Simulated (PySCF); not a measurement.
Cost of one run: shielding job, C3H10AlBrSi.

Method: GIAO PBE0/pcSseg-1 NMR shielding, non-relativistic, gas phase (PySCF 2.14.0, density-fitted response routines). Geometry: GFN2-xTB. Work: shieldings, charges and field gradients, density fitting. A driver script takes a list of jobs; this job's settings line and coordinates (Å) are shown.

Command:
```bash
OMP_NUM_THREADS=1 python probes_run.py task.json out
```

Input:
```
{"job": {"kind": "nmr", "xc": "PBE0", "basis": "pcSseg-1"}, "charge": 0, "multiplicity": 1}
C     -2.662071     1.010729    -0.386446
Al    -0.955345     0.509437     0.487553
C      0.030872    -1.268531     0.409651
C      1.370303    -1.301489    -0.364495
Si     2.250650     0.361795    -0.206012
Br     0.705695     1.778629    -1.137939
H     -3.538203     0.671180     0.178086
H     -2.788741     0.624334    -1.405806
H     -2.754746     2.101947    -0.463844
H     -0.383445     1.314075     1.705367
H     -0.567994    -2.137939     0.098263
H      0.262408    -1.471199     1.473486
H      1.170338    -1.486391    -1.425200
H      2.006939    -2.123205    -0.022477
H      3.411422     0.565334    -1.060619
H      2.434319     0.860238     1.150515
```

Hardware: Arm Neoverse N1, one thread, on a shared host. PySCF's memory limit was set to 1040 MB.

Q: How large is the basis?

A: 190 functions for 90 electrons, with 1107 fitting functions; the fitted three-index integrals, 1107 × 190 × 191/2 numbers of 8 bytes, come to 150 MiB.

Q: Estimate the wall time.

A: About 49 s. The SCF took 11 cycles.

Q: How much memory does it need at the peak?

A: About 0.79 GiB. Peak memory is the resident size of the whole Python process, interpreter and libraries included.

Q: At this speed, how long would 5000 such jobs take on 64 cores, one job a core?

A: 5000/64 gives 79 rounds of 49 s, about 65 min of wall time and 68 core-hours, if the jobs don't slow each other.

The SCF part of the output:
```
coarse grid: 60360 points
cycle   1  E = -3225.3832627410  dE = -9.807e-01  |g| = 8.645e-01  |ddm| = 3.602e+00
cycle   2  E = -3225.3517468639  dE =  3.152e-02  |g| = 7.276e-01  |ddm| = 1.099e+00
cycle   3  E = -3225.4596787523  dE = -1.079e-01  |g| = 1.701e-01  |ddm| = 7.711e-01
cycle   4  E = -3225.4672681743  dE = -7.589e-03  |g| = 3.456e-02  |ddm| = 1.783e-01
cycle   5  E = -3225.4674871758  dE = -2.190e-04  |g| = 9.648e-03  |ddm| = 3.745e-02
cycle   6  E = -3225.4675120974  dE = -2.492e-05  |g| = 1.938e-03  |ddm| = 1.008e-02
cycle   7  E = -3225.4675128263  dE = -7.290e-07  |g| = 4.836e-04  |ddm| = 2.125e-03
final grid: 124240 points
cycle   8  E = -3225.4675741798  dE = -8.658e-08  |g| = 5.082e-04  |ddm| = 2.372e-03
cycle   9  E = -3225.4675741740  dE =  5.832e-09  |g| = 5.591e-04  |ddm| = 1.089e-03
cycle  10  E = -3225.4675742305  dE = -5.644e-08  |g| = 4.708e-05  |ddm| = 5.259e-04
cycle  11  E = -3225.4675742310  dE = -5.830e-10  |g| = 1.160e-05  |ddm| = 5.805e-05
converged SCF energy = -3225.4675742310
```

On the final grid dE counts from the start density on that grid.

Times come from a shared host and carry two figures at best.
